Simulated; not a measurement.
At50+, configuration [Ar] 3d10 4s2 4p5.

Method: non-relativistic Kohn-Sham, LB94 model potential, spin-polarised, spherical densities, point nucleus; open shells are filled with parallel spins first (spin-orbit coupling, left out, can overturn this in heavy ions); relativity is left out, which matters for an element this heavy; computed with a radial shooting solver on a logarithmic mesh with Libxc functionals.

Energy parts (eV):
| part | energy |
|---|---|
| kinetic | 529784.41 |
| electron-nucleus | -1153935.90 |
| Hartree | 102492.05 |
(The LB94 potential has no energy functional, so no total or exchange-correlation energy is given.)

Orbitals (lengths in bohr, moments of r in powers of bohr; r(max) is where P^2 peaks; r(90%) holds 90 % of the orbital's charge):
| orbital | occ. | eigenvalue (eV) | r(max) | r(90%) | <r^4> |
|---|---|---|---|---|---|
| 1s up | 1 | -88012.08 | 0.01182 | 0.0316 | 4.496e-07 |
| 1s down | 1 | -88012.04 | 0.01182 | 0.0316 | 4.496e-07 |
| 2s up | 1 | -17159.91 | 0.06400 | 0.114 | 0.00007073 |
| 2s down | 1 | -17159.32 | 0.06401 | 0.114 | 0.00007073 |
| 2p up | 3 | -16658.19 | 0.04958 | 0.101 | 0.00004399 |
| 2p down | 3 | -16657.14 | 0.04958 | 0.101 | 0.00004399 |
| 3s up | 1 | -6042.832 | 0.1726 | 0.267 | 0.002156 |
| 3s down | 1 | -6042.643 | 0.1726 | 0.267 | 0.002157 |
| 3p up | 3 | -5807.017 | 0.1619 | 0.258 | 0.001870 |
| 3p down | 3 | -5806.635 | 0.1619 | 0.258 | 0.001871 |
| 3d up | 5 | -5374.596 | 0.1262 | 0.232 | 0.001191 |
| 3d down | 5 | -5374.190 | 0.1262 | 0.232 | 0.001192 |
| 4s up | 1 | -2969.105 | 0.3557 | 0.504 | 0.02842 |
| 4s down | 1 | -2966.806 | 0.3555 | 0.504 | 0.02837 |
| 4p up | 3 | -2863.819 | 0.3499 | 0.502 | 0.02766 |
| 4p down | 2 | -2861.747 | 0.3496 | 0.502 | 0.02760 |

The highest occupied level is 4p down at -2861.7 eV. The electron density at the nucleus is 4.429e+05 e/bohr^3. The spin density at the nucleus is -1.679 e/bohr^3 (1s -2.452, 2s 2.556, 3s 3.848, 4s -5.631).

Time and hardware: the run behind this took 0.23 s of wall time on one thread (processor not recorded).
